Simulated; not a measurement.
Reactions of `BOCCC`.

Isolated molecules relaxed with PBE0-D4/def2-TZVP; ΔE leaves out vibrations. CCSD(T)/CBS is the MP2 limit (def2-TZVPP, def2-QZVPP) plus CCSD(T) − MP2 in def2-TZVPP, frozen cores. This one scheme is used for every species. DFT in def2-TZVPP. Elements past krypton have def2 core potentials. For Sn outer-core shells are correlated without core-valence functions, which leaves a few kJ/mol of doubt a bond. One conformer a species, not always the lowest. Close contacts that the SMILES don't draw, and that count in the energies: O···B 1.66 Å in `BC(C)(C)O`.

| reaction | CCSD(T)/CBS(def2) (kcal/mol) |
| --- | --- |
| `BOCCC` + `N[SiH](F)CF` → `B[SiH](N)F` + `CCCOCF` | 47.5 |
| `BOCCC` + `CC(O)F` → `BOC(C)F` + `CCCO` | ? |
| `BOCCC` + `N[SiH3]` → `BN[SiH3]` + `CCCO` | 2.6 |
| `BOCCC` + `C[O][SnH2][SH]` → `C[O][SnH2][S]C` + `BOCC` | 3.3 |
| `BOCCC` + `CCO` → `CCCOCC` + `BO` | -1.2 |
| `BOCCC` → `CB(C)CO` | ? |
| `BOCCC` → `BOC(C)C` | -3.9 |
| `BOCCC` + `COC(=O)O` → `CCCOC(=O)OC` + `BO` | ? |
| `BOCCC` + `C=CN[SiH3]` → `BN([SiH3])C=C` + `CCCO` | 3.4 |
| `BOCCC` → `BC(C)(C)O` | 30.0 |

(1) Fill in the missing values. (An estimate is asked.)

Largest T1 diagnostic: 0.014, for `COC(=O)O`.

Results:

(1) Computed: `BOCCC` + `CC(O)F` → `BOC(C)F` + `CCCO`: +3.7 kcal/mol; `BOCCC` → `CB(C)CO`: +14.7 kcal/mol; `BOCCC` + `COC(=O)O` → `CCCOC(=O)OC` + `BO`: -1.2 kcal/mol.

Wall times of runs on species here: PBE0-D4/def2-TZVP vibrational analysis (14 runs), 13 s to 3.9 min each. They ran on 2 to 4 threads of various AMD EPYC, Arm Neoverse and Intel Xeon processors (where recorded), plus one NVIDIA H100 GPU for 2 of the runs. Some shared hosts and GPUs; development build.
